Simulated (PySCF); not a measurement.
Unrelated species, one level of theory. Method: PySCF, TDDFT PBE0/def2-SVPD, vertical, gas phase, core orbitals frozen in the response. Geometries: GFN2-xTB; one conformer of each isolated species. Triplets are in the Tamm–Dancoff approximation. Ions are computed without counter-ions or solvent.

Question: Rank by computed lowest singlet excitation energy, lowest first.
A. `FC1=C[SiH2]C=C1`
B. `CC#CC#CC(=O)[O-]`
C. `C([SiH2]CC[SiH3])(Cl)Cl`
D. `c1cccc([o+]1)F`
E. `CCP(C)CO`
F. `CN(C)C(=O)CCS`
G. `NC(=O)C#CC(F)=C(F)F`
H. `CCC[P@@H](C)=O`

Answer: B (3.70 eV), A (4.42 eV), G (4.60 eV), D (5.16 eV), F (5.58 eV), E (5.95 eV), C (6.21 eV), H (7.11 eV).

```csv
SMILES,S1 (eV),LUMO (eV),f (S1),first f ≥ 0.01 (nm),HOMO (eV),gap (eV),S1 mainly
CC#CC#CC(=O)[O-],3.70,2.97,0.000,276,-2.14,5.11,H→L (95%)
FC1=C[SiH2]C=C1,4.42,-1.65,0.051,281,-6.93,5.28,H→L (98%)
NC(=O)C#CC(F)=C(F)F,4.60,-2.01,0.000,243,-7.66,5.65,H-1→L (94%)
Fc1cccc[o+]1,5.16,-8.20,0.153,240,-13.97,5.77,H→L (96%)
CN(C)C(=O)CCS,5.58,0.29,0.007,203,-6.48,6.77,H→L (42%)
CCP(C)CO,5.95,0.38,0.083,208,-6.63,7.01,H→L (97%)
[SiH3]CC[SiH2]C(Cl)Cl,6.21,-0.32,0.031,200,-7.87,7.56,H→L (86%)
CCC[P@@H](C)=O,7.11,0.56,0.016,174,-7.70,8.25,H→L (87%)
```

H and L stand for HOMO and LUMO.

Mean S1 by what the SMILES shows (count): single bonds only 6.08 eV (2); a double or triple bond but no aromatic ring 5.08 eV (5).

Timing: 8 timed runs behind this (TDDFT PBE0/def2-SVPD; inputs of 11 to 19 atoms) took 27 s to 1.9 min of wall time each (median 45 s), on one thread of various Arm Neoverse and Intel Xeon processors (where recorded). Some hosts were shared, so the times are rough.
